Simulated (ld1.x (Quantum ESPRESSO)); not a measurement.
## PBE TM dataset for Np (Z = 93), scalar-relativistic all-electron reference.

Input for ld1.x (Quantum ESPRESSO) 7.5:

```
&input
   title='Np', zed=93., rel=1, dft='PBE', iswitch=3,
   config='[Rn] 5f4 6d1 7s0 7p0',
   nld=4, rlderiv=3.35, eminld=-5.0, emaxld=5.0, deld=0.02
 /
 &inputp
   pseudotype=2, tm=.true., lloc=-2, rcloc=2.65,
   nlcc=.true.,
   file_pseudopw='Np.UPF', file_wfcaegen='ae.wfc', file_wfcncgen='nc.wfc', file_beta='beta', file_chi='chi'
 /
4
7S  1  0   0.00   0.00  3.10  3.10  0.0
6P  2  1   6.00   0.00  3.00  3.00  0.0
6D  3  2   1.00   0.00  2.95  2.95  0.0
5F  4  3   4.00   0.00  1.80  1.80  0.0
 &test
   configts(1)='5f4 6p6 6d1 7s0 7p0'
 /
```

Command:

```bash
ld1.x < Np.in > Np.out
```

Output (shortened: banner, matrices, multipoles, cross overlaps and the repeated all-electron block are left out):

```
Program LD1 v.7.5
     --------------------------- All-electron run ----------------------------

     Np
     scalar relativistic calculation

     atomic number is 93.00
     dft =PBE   lsd =0 sic =0 latt =0  beta=0.20 tr2=1.0E-14
     Exchange-correlation= PBE
                           (   1   4   3   4   0   0   0)
     mesh =1293 r(mesh) = 101.23054 a.u. xmin = -7.00 dx = 0.01250
     1 Ry =  13.60569312 eV, c = 137.03599908

     n l     nl                  e(Ry)          e(Ha)          e(eV)
     1 0     1S 1( 2.00)     -8764.2422     -4382.1211   -119243.5892
     2 0     2S 1( 2.00)     -1646.3229      -823.1614    -22399.3640
     2 1     2P 1( 6.00)     -1361.5711      -680.7856    -18525.1191
     3 0     3S 1( 2.00)      -417.9471      -208.9736     -5686.4605
     3 1     3P 1( 6.00)      -339.1652      -169.5826     -4614.5772
     4 0     4S 1( 2.00)      -108.0024       -54.0012     -1469.4470
     4 1     4P 1( 6.00)       -82.2963       -41.1481     -1119.6979
     3 2     3D 1(10.00)      -272.2486      -136.1243     -3704.1315
     5 0     5S 1( 2.00)       -24.9368       -12.4684      -339.2826
     5 1     5P 1( 6.00)       -16.9523        -8.4761      -230.6472
     4 2     4D 1(10.00)       -56.9085       -28.4542      -774.2794
     6 0     6S 1( 2.00)        -4.6509        -2.3254       -63.2786
     5 2     5D 1(10.00)        -8.6686        -4.3343      -117.9427
     4 3     4F 1(14.00)       -30.1421       -15.0711      -410.1048
     6 1     6P 1( 6.00)        -2.7382        -1.3691       -37.2545
     5 3     5F 1( 4.00)        -1.2866        -0.6433       -17.5056
     6 2     6D 1( 1.00)        -1.0519        -0.5260       -14.3120
     7 0     7S 1( 0.00)        -1.1149        -0.5575       -15.1690
     7 1     7P 1( 0.00)        -0.7520        -0.3760       -10.2316

     final scf error:  8.4E-15 reached in  32 iterations

     Etot =  -57533.254965 Ry,  -28766.627483 Ha, -782779.811422 eV

     Ekin =   68081.121362 Ry,   34040.560681 Ha,  926290.844716 eV
     Encl = -145928.350499 Ry,  -72964.175249 Ha,-1985456.354827 eV
     Eh   =   21275.679086 Ry,   10637.839543 Ha,  289470.360624 eV
     Exc  =    -961.704914 Ry,    -480.852457 Ha,  -13084.661934 eV

     normalization and overlap integrals

     s(1S/1S) =  1.000000  <r> =   0.0134  <r2> =    0.0003  r(max) =   0.0080
     s(2S/2S) =  1.000000  <r> =   0.0563  <r2> =    0.0038  r(max) =   0.0476
     s(2P/2P) =  1.000000  <r> =   0.0527  <r2> =    0.0034  r(max) =   0.0410
     s(3S/3S) =  1.000000  <r> =   0.1454  <r2> =    0.0242  r(max) =   0.1343
     s(3P/3P) =  1.000000  <r> =   0.1500  <r2> =    0.0261  r(max) =   0.1377
     s(4S/4S) =  1.000000  <r> =   0.3145  <r2> =    0.1116  r(max) =   0.2989
     s(4P/4P) =  1.000000  <r> =   0.3394  <r2> =    0.1307  r(max) =   0.3222
     s(3D/3D) =  1.000000  <r> =   0.1365  <r2> =    0.0218  r(max) =   0.1127
     s(5S/5S) =  1.000000  <r> =   0.6526  <r2> =    0.4757  r(max) =   0.6172
     s(5P/5P) =  1.000000  <r> =   0.7355  <r2> =    0.6068  r(max) =   0.6907
     s(4D/4D) =  1.000000  <r> =   0.3520  <r2> =    0.1425  r(max) =   0.3222
     s(6S/6S) =  1.000000  <r> =   1.4353  <r2> =    2.2998  r(max) =   1.3230
     s(5D/5D) =  1.000000  <r> =   0.8615  <r2> =    0.8426  r(max) =   0.7826
     s(4F/4F) =  1.000000  <r> =   0.3473  <r2> =    0.1411  r(max) =   0.2808
     s(6P/6P) =  1.000000  <r> =   1.7677  <r2> =    3.5083  r(max) =   1.5760
     s(5F/5F) =  1.000000  <r> =   1.3785  <r2> =    2.3352  r(max) =   1.0176
     s(6D/6D) =  1.000000  <r> =   2.7068  <r2> =    8.3998  r(max) =   2.2365
     s(7S/7S) =  1.000000  <r> =   3.4717  <r2> =   13.4137  r(max) =   3.1343
     s(7P/7P) =  1.000000  <r> =   4.4404  <r2> =   21.9169  r(max) =   4.0751

     ------------------------ End of All-electron run ------------------------

     --------------------- Generating NC pseudopotential ---------------------

      Generating local potential from pseudized AE potential:
      Matching radius rcloc =   2.6500
      Enforcing V''(0)=0 (lloc=-2)

      Local pseudo, rcloc= 2.631 Estimated cut-off energy=     4.60 Ry

      Computing core charge for nlcc:

       r > 1.15 : true rho core
       r < 1.15 : rho core = a sin(br)/r    a=  18.86  b=   2.28

      Integrated core pseudo-charge :  13.52

      Wfc   7S  rcut= 3.134  Using Troullier-Martins method

      Wfc   6P  rcut= 2.981  Using Troullier-Martins method

      Wfc   6D  rcut= 2.981  Using Troullier-Martins method

      Wfc   5F  rcut= 1.808  Using Troullier-Martins method

     ------------------- End of pseudopotential generation -------------------

     Computing logarithmic derivative in   3.35741
     Computing logarithmic derivative in   3.35741
     Computing the partial wave expansion
     R is outside the sphere for l=    0 j= 0.00
     R is outside the sphere for l=    1 j= 0.00
     R is outside the sphere for l=    2 j= 0.00
     R is outside the sphere for l=    3 j= 0.00

     ---------------------- Testing the pseudopotential ----------------------

     Np
     scalar relativistic calculation

     atomic number is 93.00   valence charge is 13.00
     dft =PBE   lsd =0 sic =0 latt =0  beta=0.20 tr2=1.0E-14
     mesh =1293 r(mesh) = 101.23054 xmin = -7.00 dx = 0.01250

     n l     nl             e AE (Ry)        e PS (Ry)    De AE-PS (Ry)
     4 3     5F   1( 4.00)       -1.28664       -1.28664       -0.00000
     2 1     6P   1( 6.00)       -2.73816       -2.73816       -0.00000
     3 2     6D   1( 1.00)       -1.05191       -1.05191        0.00000
     1 0     7S   1( 0.00)       -1.11490       -1.11490        0.00000
     3 1     7P   1( 0.00)       -0.75201       -0.75924        0.00723  !

     eps = 3.4E-17  iter =  6

     Etot =  -57533.254965 Ry,  -28766.627483 Ha, -782779.811422 eV
     Etotps =  -108.703607 Ry,     -54.351804 Ha,   -1478.987921 eV

     Ekin =      58.854234 Ry,      29.427117 Ha,     800.752645 eV
     Encl =    -153.946064 Ry,     -76.973032 Ha,   -2094.542904 eV
     Ehrt =      64.409599 Ry,      32.204799 Ha,     876.337236 eV
     Ecxc =     -38.629018 Ry,     -19.314509 Ha,    -525.574565 eV
     (Ecc =     -23.421985 Ry,     -11.710992 Ha,    -318.672334 eV)
     Epseu=     -39.392358 Ry,     -19.696179 Ha,    -535.960333 eV

     ---------------------- End of pseudopotential test ----------------------
```

Note: ghost state, extra bound levels that the all-electron valence spectrum of the same l lacks: s at -16.7 eV. A true bound ghost makes a file unfit for plane-wave use.

Generation and configuration tests took about 3.8 s on one core of a shared server CPU.
